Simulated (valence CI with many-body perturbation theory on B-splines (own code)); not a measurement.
Ts¹²⁺: what the settings do

Computed by valence CI with perturbative core correlation (CI+MBPT): five valence electrons over a frozen Dirac-Fock core [Rn] 5f14, radial functions for each j: 6 s, 6 p, 5 d, 5 f, 1 g, with the one-electron correlation potential Σ1 (screened to all orders), the two-electron term Σ2, the three-electron term Σ3, Breit, model QED; selected single and double excitations, second order for the rest, scaled by the run's own slope (own B-spline code, finite nucleus).

No measured spectrum was set against this ion. As an estimate, terms of the open shell hold to 2 to 4 % of their energy, and close levels can change places. Among the levels kept, up to 280 cm⁻¹ of a level comes from second order outside the variational space, and about a tenth of that is noise between levels of different J, which matters for small intervals. Only levels of the ground parity were solved; by the run's estimate the other parity begins above the list, which can be wrong where configurations are misplaced. The start configuration was taken from a lighter ion of the sequence.

The reference run has the lowest level (6d3/2^4 6d5/2) J=5/2 and an ionisation energy of 201.527 eV. Its largest variational space holds 10000 state functions.

Levels are named by their leading jj configuration (3d3/2^4 stands for four electrons in 3d with j = 3/2), which in mixed levels can hold well under half, so a name can repeat and another be missing. Letters in brackets count levels of one name in rising energy.

Changed runs:
A. scale of Σ2 1 → 1.2
B. size limit of the variational space 10000 → 1500
C. box radius (bohr) 12.062 → 4.5
D. correlating orbitals by l 3 3 3 3 1 → 0 0 0 0 0 (bad on purpose)

Excitation energies of the reference run in cm⁻¹, and shifts in cm⁻¹:

| Level | Reference | A | B | C | D |
| --- | --- | --- | --- | --- | --- |
| (6d3/2^3 6d5/2^2) J=5/2 [a] | 47971 | +162 | +10 | -0.8 | -626 |
| (6d3/2^3 6d5/2^2) J=7/2 [a] | 62097 | +122 | -5.5 | +6.9 | +588 |
| (6d3/2^3 6d5/2^2) J=3/2 [a] | 63478 | +251 | -3.3 | +5.3 | +431 |
| (6d3/2^3 6d5/2^2) J=11/2 | 66210 | +104 | +6.3 | +8.4 | +767 |
| (6d3/2^3 6d5/2^2) J=9/2 | 70154 | +87 | -4.3 | +11 | +1109 |
| (6d3/2^3 6d5/2^2) J=5/2 [b] | 72411 | +181 | -14 | +12 | +1187 |
| (6d3/2^3 6d5/2^2) J=1/2 | 74834 | +280 | -6.9 | +10 | +989 |
| (6d3/2^3 6d5/2^2) J=7/2 [b] | 78852 | +142 | -38 | +13 | +1687 |
| (6d3/2^3 6d5/2^2) J=3/2 [b] | 95207 | +419 | -23 | +17 | +2074 |
| (6d3/2^2 6d5/2^3) J=5/2 [a] | 109874 | +465 | -20 | +4.1 | -262 |
| (6d3/2^2 6d5/2^3) J=7/2 [a] | 119179 | +368 | -94 | +8.8 | +418 |
| (6d3/2^2 6d5/2^3) J=11/2 | 122390 | +328 | +16 | +11 | +623 |
| Ionisation energy (eV) | 201.527 | +0.278 | +0.0003 | +0.0016 | -0.161 |

Time and hardware: 5 timed runs behind this needed 58 s to 2 min of wall time each (median 1.8 min), on one thread of Arm Neoverse V2. The hosts were shared, so the times are rough.
